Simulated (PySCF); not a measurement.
Ranking problems on computed properties.

All species are isolated and taken at one optimised geometry, non-relativistic unless stated; the electronic structure was computed with PySCF and density fitting.

Dipoles, sizes and rotational constants follow the conformer. The torsions of the flexible species, by atom-mapped SMILES:
- `[CH3:1]/[N:2]=[CH:3]\[C@@H:4]1[CH2:5][CH2:6][S:7]1(=[O:8])=[O:9]`: N2–C3–C4–C5 159°
- `[CH3:1][CH:2]([CH3:3])[P@@H:4](=[S:5])[CH2:6][CH2:7][PH2:8]`: C1–C2–P4–S5 173°, C2–P4–C6–C7 -175°, P4–C6–C7–P8 -55°, H–P8–C7–C6 -172°, H–P8–C7–C6 -79°
- `[CH2:1]=[CH:2]/[CH:3]=[C:4](\[CH3:5])[SiH2:6][O:7][CH:8]=[O:9]`: C1–C2–C3–C4 180°, C3–C4–Si6–O7 3°, C4–Si6–O7–C8 179°, Si6–O7–C8–O9 1°
- `[CH3:1][CH2:2][C@@H:3]([SiH3:4])[C:5](=[C:6]=[O:7])[CH:8]=[O:9]`: C1–C2–C3–Si4 159°, C2–C3–C5–C6 24°, C3–C5–C8–O9 7°
- `[CH3:1][O:2][c:3]1[cH:4][cH:5][c:6]([SiH2:7][CH3:8])[o:9]1`: C1–O2–C3–C4 178°, C5–C6–Si7–C8 -19°
- `[CH3:1][O:2][C@@H:3]1[CH2:4][C@H:5]1[C:6]1=[CH:7][O:8][CH:9]=[CH:10][O:11]1`: C1–O2–C3–C4 154°, C4–C5–C6–C7 31°
- `[CH3:1][CH2:2][CH2:3][CH2:4][OH:5]`: C1–C2–C3–C4 -177°, C2–C3–C4–O5 -70°, H–O5–C4–C3 58°
- `[CH2:1]=[C:2]([CH3:3])[C@@H:4]1[CH2:5][SiH2:6][C@@H:7]1[CH2:8][SiH3:9]`: C1–C2–C4–C5 -139°, Si6–C7–C8–Si9 180°
- `[CH3:1][SiH:2]([CH3:3])/[CH:4]=[CH:5]/[C:6](=[O:7])[CH:8]=[O:9]`: C1–Si2–C4–C5 -121°, C4–C5–C6–O7 0°, C5–C6–C8–O9 0°
- `[CH3:1][C:2]([CH3:3])([CH3:4])[P@:5]([CH3:6])([PH2:7])=[S:8]`: C1–C2–P5–C6 167°, H–P7–P5–C2 171°, H–P7–P5–C2 -97°

The conformers of `COC(=O)[C@H]1CCC=CC1=O` aren't listed.

(1) Rank by dipole moment, lowest first (PBE0/pcSseg-1 at GFN2-xTB geometries).
A. `C=C/C=C(\C)[SiH2]OC=O`
B. `C/N=C\[C@@H]1CCS1(=O)=O`
C. `CC[C@@H]([SiH3])C(=C=O)C=O`
D. `CC(C)[P@@H](=S)CCP`
E. `COc1ccc([SiH2]C)o1`
F. `[SiH3]P`

(2) By how much do the two ends of that ranking differ?

(3) Rank by HOMO energy, highest first (PBE0/pcSseg-1 at GFN2-xTB geometries).
A. `CCCCO`
B. `C=C(C)[C@@H]1C[SiH2][C@@H]1C[SiH3]`
C. `CC(C)[P@@H](=S)CCP`
D. `C[SiH](C)/C=C/C(=O)C=O`
E. `CO[C@@H]1C[C@H]1C1=COC=CO1`
F. `C/N=C\[C@@H]1CCS1(=O)=O`

(4) By how much do the two ends of that ranking differ?

(5) Rank by HOMO–LUMO gap, lowest first (PBE0/pcSseg-1 at GFN2-xTB geometries).
A. `CC(C)(C)[P@](C)(P)=S`
B. `CO[C@@H]1C[C@H]1C1=COC=CO1`
C. `COC(=O)[C@H]1CCC=CC1=O`
D. `[SiH3]P`

(6) Rank by smallest rotational constant, lowest first (GFN2-xTB).
A. `C=C/C=C(\C)[SiH2]OC=O`
B. `CC([C@H]1[C@@H](C[SiH3])[SiH2]C1)=C`
C. `O=S1(=O)[C@H](/C=N\C)CC1`
D. `CC[C@@H]([SiH3])C(=C=O)C=O`
E. `[SiH3]P`

(7) Give the two extremes of that set in cm⁻¹.

Results:

(1) E (0.62 D), F (1.07 D), C (2.55 D), A (2.94 D), B (4.59 D), D (4.77 D).

(2) By 4.15 D, between `CC(C)[P@@H](=S)CCP` and `COc1ccc([SiH2]C)o1`.

(3) E (-5.37 eV), C (-6.45 eV), B (-7.01 eV), F (-7.27 eV), D (-7.39 eV), A (-7.66 eV).

(4) By 2.29 eV, between `CO[C@@H]1C[C@H]1C1=COC=CO1` and `CCCCO`.

(5) B (5.25 eV), C (5.59 eV), A (5.90 eV), D (7.98 eV).

(6) A (0.533 GHz), B (0.681 GHz), D (0.741 GHz), C (1.017 GHz), E (5.648 GHz).

(7) `C=C/C=C(\C)[SiH2]OC=O`: 0.0178 cm⁻¹; `[SiH3]P`: 0.1884 cm⁻¹.

Cost: 12 timed runs behind this (PBE0/pcSseg-1 NMR shielding; inputs of 7 to 25 atoms) took 3.2 s to 3.7 min of wall time each (median 58 s), on one thread of various Arm Neoverse and Intel Xeon processors (where recorded). Some hosts were shared with other jobs.
